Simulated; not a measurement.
The numbers below are computed, except where a source is named.
Valence configurations of Ac I (all share [Rn]). Level of theory: scalar-relativistic Kohn-Sham, LDA (Slater exchange, Perdew-Wang correlation), spin-polarised, spherical densities, finite nucleus; open shells are filled with parallel spins first (spin-orbit coupling, left out, can overturn this in heavy ions); Fermi nuclear charge, rms radius 5.6697 fm (a radial shooting solver on a logarithmic mesh with Libxc functionals). Energies are relative to 6d1 7s2; eigenvalues in eV for spin up.

valence          E (eV)  moment (Bohr magnetons)   e(5f)   e(6d)   e(7p)   e(7s)
6d1 7s2           0.000                        1       -  -2.536       -  -4.221
6d2 7s1           1.064                        3       -  -2.293       -  -4.147
6d1.5 7s1 7p0.5   1.613                        3       -  -2.950  -1.720  -4.675
6d2.5 7s0.5       2.000                        3       -  -2.119       -  -4.012
6d1 7s1 7p1       2.304                        3       -  -3.609  -2.078  -5.190
6d3               2.953                        3       -  -1.965       -       -
5f1 6d1 7s1       3.876                        3  -0.192  -3.223       -  -5.066
6d1 7p2           5.486                        3       -  -4.414  -2.561       -
5f1 6d1 7p1       6.753                        3  -0.060  -3.107  -2.077       -

NIST lists [Rn] 6d1 7s2 as the ground configuration; this level of theory agrees among the configurations tried. The energies are those of spherical high-spin densities, not of single terms. No valid solution was reached for [Rn] 5f0.5 6d1 7s1.5.

Timing: 10 timed runs behind this (1 unconverged or failed) lasted 0.29 to 3.8 s of wall time each (median 0.33 s), on one thread (processor not recorded).
